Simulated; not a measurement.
Basis sets compared for trans-TcCl(PEt3)(CO)4 (C10H15ClO4PTc). The state is a singlet with charge 0. Geometry r2SCAN-D4/def2-SVP. The program on 2 threads of AMD EPYC 7R13 on a shared host and a share (18 GiB) of an NVIDIA H100 80GB HBM3; times are rough, and most runs start from earlier orbitals.

Cartesian coordinates in Å:
```
C -0.670 -0.307 1.607
C -1.273 0.974 2.172
C -1.679 0.069 -1.104
C -2.881 -0.788 -0.725
C 0.342 -1.934 -0.544
C 1.424 -2.521 0.358
C 0.383 2.958 -0.101
C 2.930 0.175 -1.247
C 2.257 1.312 1.221
C 0.918 1.619 -2.488
Cl 3.264 3.203 -1.088
O -0.255 3.873 0.170
O 3.763 -0.512 -1.636
O 2.657 1.217 2.294
O 0.555 1.709 -3.574
P -0.108 -0.182 -0.151
Tc 1.552 1.450 -0.622
H -1.385 -1.147 1.671
H 0.214 -0.603 2.196
H -2.120 1.339 1.568
H -1.645 0.807 3.195
H -0.529 1.783 2.222
H -1.402 -0.082 -2.162
H -1.920 1.143 -1.016
H -2.668 -1.866 -0.796
H -3.228 -0.580 0.299
H -3.725 -0.581 -1.402
H -0.572 -2.551 -0.498
H 0.672 -1.927 -1.598
H 1.060 -2.669 1.387
H 1.749 -3.503 -0.019
H 2.316 -1.877 0.408
```

In the def2 sets Tc takes a core potential; there is no spin–orbit coupling. Single mean-field runs in def2-TZVP are fitted with def2-universal-jkfit. Another isomer (singlet) lies 0.46 eV lower at PBE0-D4/def2-TZVP; other spin states weren't run for this one.

Binding counts from free atoms (C triplet, Cl doublet, O triplet, P quartet, Tc sextet, H doublet) in the same basis, without a counterpoise term.

```json
{"level": "PBE-D4/def2-SVP", "functions": "338", "energy (Eh)": "-1571.7283", "HOMO (eV)": "-4.94", "LUMO (eV)": "-2.43", "binding per atom (eV)": "4.76", "wall time": "2.8 s"}
{"level": "PBE0-D4/def2-SVP", "functions": "338", "energy (Eh)": "-1571.7638", "HOMO (eV)": "-6.18", "LUMO (eV)": "-1.62", "binding per atom (eV)": "4.61", "wall time": "3.7 s"}
```

(1) Estimate the rows for PBE-D4/def2-TZVP (with forces), PBE0-D4/def2-TZVP.

Answers

(1) 
```csv
level,functions,energy (Eh),HOMO (eV),LUMO (eV),binding per atom (eV),wall time
PBE-D4/def2-TZVP (with forces),638,-1572.8127,-5.23,-2.62,4.71,4.7 s
PBE0-D4/def2-TZVP,638,-1572.8389,-6.40,-1.76,4.56,3.2 s
```
